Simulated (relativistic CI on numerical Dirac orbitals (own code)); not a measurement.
## One change at a time: No⁹⁹⁺

Base calculation: Dirac-Coulomb-Breit CI, orbitals from a KLI potential per configuration, model QED, unscaled Slater integrals.

Configurations in the expansion (outside the closed core 1s2): 2s, 2p, 3s, 3p, 3d, 4s, 4p, 4d, 4f, 5s, 5p, 5d, 5f, 5g, 6s, 6p, 6d. Levels of other configurations are missing.

Variants: (1) non-relativistic limit. Shifts of the energy above 2s ²S1/2, in eV, for the lowest level and the first level of each name with at least 55 % of one term (blank where a level changes its place among those of its configuration and J or its character, or is not in the variant):

| Level | Base | Δ(1) |
| --- | --- | --- |
| 2s ²S1/2 | 0.0 | 0.0 |
| 2p ²P°1/2 | 329.2 | -139.0 |
| 2p ²P°3/2 | 7366.9 | -7176.6 |
| 3s ²S1/2 | 24578.6 | -5485.6 |
| 3p ²P°1/2 | 24659.5 | -5513.2 |
| 3p ²P°3/2 | 26765.5 | -7619.2 |
| 3d ²D3/2 | 26773.8 | -7604.3 |
| 3d ²D5/2 | 27267.4 | -8098.0 |
| 4s ²S1/2 | 32820.7 | -7068.5 |
| 4p ²P°1/2 | 32851.9 | -7077.7 |
| 4p ²P°3/2 | 33726.5 | -7952.2 |
| 4d ²D3/2 | 33730.3 | -7946.5 |
| 4f ²F°5/2 | 33940.5 | -8156.1 |
| 4d ²D5/2 | 33940.9 | -8157.1 |
| 4f ²F°7/2 | 34039.3 | -8254.9 |
| 5s ²S1/2 | 36496.9 | -7667.6 |
| 5p ²P°1/2 | 36512.0 | -7671.5 |
| 5p ²P°3/2 | 36952.8 | -8112.3 |
| 5d ²D3/2 | 36954.8 | -8109.4 |
| 5f ²F°5/2 | 37062.6 | -8216.9 |
| 5d ²D5/2 | 37062.8 | -8217.4 |
| 5g ²G7/2 | 37113.4 | -8267.7 |

At this charge energies of transitions that change n are usually good to better than 1 %, and those within a shell (Δn = 0) to a few per cent.

Ionisation energy from the two ground configurations alone: base 42614.4 eV. The NIST ASD value (theoretical) is 42632 eV.

Of two timed runs behind this, the shorter took 0.22 s of wall time and the longer 1.3 s, on one thread (processor not recorded).
